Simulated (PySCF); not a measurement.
# Vertical excitation energies

Compound: cyclo-(F2SnCH2)2, C2H4F4Sn2.
Bonds: Sn1–F2, Sn1–F3, Sn1–C4, Sn1–C8, C4–Sn5, Sn5–F6, Sn5–F7, Sn5–C8. Hydrogens: H9, H10 on C4; H11, H12 on C8.

The calculation used TDDFT wB97X-D/def2-SVPD, vertical, gas phase, core orbitals frozen in the response, def2 core potentials past Kr in PySCF. The structure is a single PBE0-D3(BJ)/def2-SVP conformer in the gas phase; no vibrational or solvent corrections. Spin–orbit coupling is left out.

Problem. Predict the UV-vis stick spectrum at this level.

Solution. 

```csv
state,E (eV),ν̃ (cm⁻¹),f,|μ| (D),"main configurations (H = HOMO, L = LUMO)"
S1,5.18,41820,0.0000,0.00,H→L (97%)
S2,6.13,49470,0.0000,0.01,H→L+1 (98%)
S3,6.26,50500,0.025,1.02,H-1→L (95%)
S4,6.97,56220,0.524,4.45,H-2→L (94%)
S5,7.02,56600,0.0000,0.02,H-1→L+1 (96%)
S6,7.08,57120,0.0000,0.02,H-1→L+2 (94%)
S7,7.22,58200,0.195,2.67,H→L+2 (85%)
S8,7.61,61360,0.0000,0.01,"H-2→L+1 (50%), H-4→L (22%), H-3→L (14%)"
S9,7.73,62380,0.027,0.96,"H-3→L (44%), H-4→L (27%), H-4→L+2 (10%)"
S10,7.77,62680,0.0000,0.01,"H-5→L (66%), H-7→L+2 (17%)"
```

Triplets (Tamm–Dancoff): T1 4.77 eV, H→L (93%); T2 5.29 eV, H-1→L (61%), H→L+2 (34%); T3 5.91 eV, H-2→L (85%); T4 6.01 eV, H→L+1 (96%).

The lowest singlet comes at 239 nm (500 kJ/mol) in the ultraviolet; it is dark (f under 0.0005); its leading configuration is HOMO→LUMO (97%). The most intense listed level is S4 at 6.97 eV (178 nm, f = 0.524), 1.79 eV above S1. Löwdin shares by element: HOMO carbon 53%, tin 23% (atoms not listed hold the other 24%); LUMO tin 46%, carbon 20% (atoms not listed hold the other 34%). Of the 10 states listed, 4 reach f = 0.01 and 6 stay under 0.0005. Weighted by f, the mean energy of these states is 7.04 eV. All these states lie below the vertical ionisation energy of 10.78 eV (ΔSCF). The window holds the lowest 10 singlets.

The TDDFT wB97X-D/def2-SVPD run behind this (12 atoms in its input) took 7.2 min of wall time on one thread of Intel Xeon at 2.5 GHz, with a peak memory of 1.3 GiB. The host was shared with other jobs.
